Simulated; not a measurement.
Reactions of `[AlH2][SiH2]O[SiH3]`.

Computed with an electronic-structure code on PBE0-D4/def2-TZVP structures; ΔE is electronic, products minus reactants. CCSD(T)/CBS adds triple-zeta CCSD(T) − MP2 to the extrapolated MP2 energy (def2 sets, frozen cores). This one scheme is used for every species. DFT in def2-TZVPP. Elements past krypton have def2 core potentials. For In outer-core shells are correlated without core-valence functions, which leaves a few kJ/mol of doubt a bond. Each species was taken in one conformer, which may not be the lowest. Close contacts that the SMILES don't draw, and that count in the energies: Al···Cl 2.52 Å in `C[SiH](Cl)[SiH2][AlH2]`.

| reaction | CCSD(T)/CBS(def2) (kJ/mol) |
| --- | --- |
| `[AlH2][SiH2]O[SiH3]` + `CC(N)=S` → `CC(=S)[NH][AlH2]` + disiloxane | -105 |
| `[AlH2][SiH2]O[SiH3]` + `C[SiH](N)Cl` → `C[SiH](Cl)[NH][AlH2]` + disiloxane | -119 |
| `[AlH2][SiH2]O[SiH3]` + `[OH][AlH2]` → `[AlH2][O][SiH2][AlH2]` + silanol | -1 |
| `[AlH2][SiH2]O[SiH3]` + `N[SiH3]` → `[SiH3]N[SiH2]O[SiH3]` + `[AlH3]` | -89 |
| `[AlH2][SiH2]O[SiH3]` + silanol → `[SiH3]O[SiH2]O[SiH3]` + `[AlH3]` | ? |
| `[AlH2][SiH2]O[SiH3]` + `[OH][In]([F])[F]` → `[F][In]([F])[O][SiH3]` + `O[SiH2][AlH2]` | 6 |
| `[AlH2][SiH2]O[SiH3]` → `[AlH2][O][SiH3]` + `[SiH2]` | 164 |
| `[AlH2][SiH2]O[SiH3]` + `C=N` → `C=N[SiH2]O[SiH3]` + `[AlH3]` | -60 |
| `[AlH2][SiH2]O[SiH3]` + `B[SiH2]BO` → `B[SiH2][B](O)[AlH2]` + disiloxane | ? |
| `[AlH2][SiH2]O[SiH3]` + `C[SiH2]Cl` → `C[SiH](Cl)[SiH2][AlH2]` + silanol | ? |

Q: Fill in the missing values. (Estimate.)

A: The calculation gave: `[AlH2][SiH2]O[SiH3]` + silanol → `[SiH3]O[SiH2]O[SiH3]` + `[AlH3]`: -139.8 kJ/mol; `[AlH2][SiH2]O[SiH3]` + `B[SiH2]BO` → `B[SiH2][B](O)[AlH2]` + disiloxane: +33.5 kJ/mol; `[AlH2][SiH2]O[SiH3]` + `C[SiH2]Cl` → `C[SiH](Cl)[SiH2][AlH2]` + silanol: +56.3 kJ/mol.

Largest T1 diagnostic: 0.020, for `B[SiH2][B](O)[AlH2]`.

Wall-clock times of runs on species here (3 to 14 atoms): PBE0-D4/def2-TZVPP single point (24 runs), 0.25 to 6 s each on 2 to 4 threads, plus one NVIDIA H100 GPU for one of the runs; PBE0-D4/def2-TZVP vibrational analysis (18 runs), 0.9 s to 4.2 min each on 2 to 4 threads, plus one NVIDIA H100 GPU for one of the runs. They ran on various AMD EPYC, Arm Neoverse and Intel Xeon processors (where recorded). Some hosts and some GPUs were shared with other jobs. The program was a development build.
